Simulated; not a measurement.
Species: Ga22Sb22H42 nanodot, charge 0, multiplicity 1, gas phase. Level: PBE-D3(BJ)/def2-SVP. def2 core potentials replace the inner electrons of Sb. The geometry has C3v symmetry (within 0.05 Å) and had no frequency check at the DFT level, so a distortion to lower symmetry isn't ruled out. 1 Ha = 27.2114 eV.

| state (all at the geometry of the parent) | total energy (Ha) |
|---|---|
| parent, N electrons | -47647.13208 |
| N − 1 electrons | -47646.89224 |
| N + 1 electrons | -47647.20115 |

The Kohn–Sham HOMO–LUMO gap of the parent is 2.42 eV, and the atom farthest from the centroid lies 8.1 Å from it.

Problem. Work out the vertical ionisation energy, the vertical electron affinity and the fundamental gap. Read what the fundamental gap exceeds the Kohn–Sham gap by as a charging energy e²/C, and give C and the radius of a conducting sphere of that capacitance.

Solution. IE = E(N − 1) − E(N) = 0.23984 Ha = 6.53 eV. EA = E(N) − E(N + 1) = 0.06907 Ha = 1.88 eV. Both are measured against an electron at rest far away. Fundamental gap IE − EA = 4.65 eV. The basis has no diffuse functions, which puts the anion too high, so the affinity is too small and the gap too large. Charging energy U = 4.65 − 2.42 = 2.23 eV. C = e²/U = 0.1602 aF·eV / 2.23 eV = 0.072 aF. A sphere has C = 4πε₀R, so R = 14.40 eV·Å / U = 6.5 Å, against 8.1 Å to the farthest nucleus. The reading is a model: it holds as far as a semilocal functional adds the electron as a classical charge, and a dielectric around the species lowers U.
